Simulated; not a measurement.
Cost and result up the ladder for `CCCCCCCCCCCCCCB(O)O` (48 atoms). Charge 0, multiplicity 1. Geometry: r2SCAN-D4/def2-SVP.

The program on 2 threads of AMD EPYC 7R13 on a shared host and a share (18 GiB) of an NVIDIA H100 80GB HBM3. Times are rough, and most runs start from the orbitals of an earlier one. ωB97X-V/def2-TZVP serves as the yardstick here, not as an exact answer. Differences are given only for rows in sets of like size (and for xTB, whose basis is part of the method), since another set adds its own error. Binding counts from free atoms at the same level (C triplet, B doublet, O triplet, H doublet; other spins of the atoms weren't run), without zero-point energy or a counterpoise term.

LC-ωPBE has ω = 0.4 bohr⁻¹. B3LYP takes the VWN-RPA correlation. Correlated methods freeze 17 core orbitals. The rows differ in basis, and correlated rows in double-zeta sets carry the largest basis error. Single mean-field runs in def2-TZVP are fitted with def2-universal-jkfit.

Correlated methods converge slowly with the basis, most of all in double-zeta sets.

| level | functions | wall time |
| --- | --- | --- |
| HF/6-31G | 215 | 3.8 s |
| PBE-D4/def2-SVP | 393 | 5.5 s |
| B3LYP-D4/6-31G | 215 | 6 s |
| PBE-D4/def2-TZVP | 713 | 7.5 s |
| MP2/def2-SVP | 393 | 7.5 s |
| PBE0-D4/def2-TZVP | 713 | 8.5 s |
| CAM-B3LYP-D4/def2-TZVP | 713 | 8.5 s |
| PBE0-D4/def2-SVP | 393 | 10 s |
| LC-ωPBE/def2-TZVP (with forces) | 713 | 11 s |
| r2SCAN-D4/def2-TZVP (with forces) | 713 | 11 s |
| ωB97X-V/def2-TZVP | 713 | 14 s |

Estimate what each level gives for the binding energy per atom (eV).


| level | binding energy per atom (eV) | difference from ωB97X-V/def2-TZVP (eV) |
| --- | --- | --- |
| HF/6-31G | 3.07 | – |
| PBE-D4/def2-SVP | 4.38 | – |
| B3LYP-D4/6-31G | 4.18 | – |
| PBE-D4/def2-TZVP | 4.33 | 0.08 |
| MP2/def2-SVP | 4.14 | – |
| PBE0-D4/def2-TZVP | 4.28 | 0.03 |
| CAM-B3LYP-D4/def2-TZVP | 4.27 | 0.01 |
| PBE0-D4/def2-SVP | 4.33 | – |
| LC-ωPBE/def2-TZVP (with forces) | 4.25 | -0.01 |
| r2SCAN-D4/def2-TZVP (with forces) | 4.26 | 0.01 |
| ωB97X-V/def2-TZVP | 4.26 | 0.00 |
